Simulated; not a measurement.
`BB(C)F` + `CCO` → `CCOB(C)F` + BH₃  (cleavage of the B–B bond)

Computed with an electronic-structure code on PBE0-D4/def2-TZVP structures; ΔE is electronic, products minus reactants. CCSD(T)/CBS adds triple-zeta CCSD(T) − MP2 to the extrapolated MP2 energy (def2 sets, frozen cores). This one scheme is used for every species. DFT in def2-TZVPP. One conformer a species, not always the lowest.

Question: Is it downhill or uphill in electronic energy at CCSD(T)/CBS, and by how much? (An estimate is asked.)

Answer: Computed: Downhill: ΔE = -173.6 kJ/mol.

Question: What do these levels give: r2SCAN-D4, PBE0, HF/def2-QZVPP, MP2/def2-QZVPP, SCS-MP2/def2-QZVPP, MP2/CBS(def2)? (Estimate.)

Answer: Computed: r2SCAN-D4 -170.8, PBE0 -160.6, HF/def2-QZVPP -184.3, MP2/def2-QZVPP -180.2, SCS-MP2/def2-QZVPP -179.5, MP2/CBS(def2) -178.9 kJ/mol.

Largest T1 diagnostic among the species: 0.012.

From PBE to PBE0 (25 % exact exchange), in def2-TZVPP and without D4, ΔE moves by −6.7 kJ/mol. The D4 term adds −4.8 kJ/mol with B3LYP and −2.9 kJ/mol with PBE0; it sums over pairs of atoms, weighted by their polarisabilities, and B3LYP, whose exchange is more repulsive, gets the larger term.

B3LYP here is the variant with VWN-RPA as its local correlation; programs differ in this.

Wall-clock times of runs on species here (4 to 14 atoms): PBE0-D4/def2-TZVPP single point (4 runs), 0.45 to 3.1 s each on 2 threads, plus one NVIDIA H100 GPU for one of the runs; PBE0-D4/def2-TZVP vibrational analysis (3 runs), 3.5 to 75 s each on 2 threads. They ran on AMD EPYC 7B13 or AMD EPYC 7R13 (where recorded). Some hosts and some GPUs were shared, so the times are rough. The program was a development build.
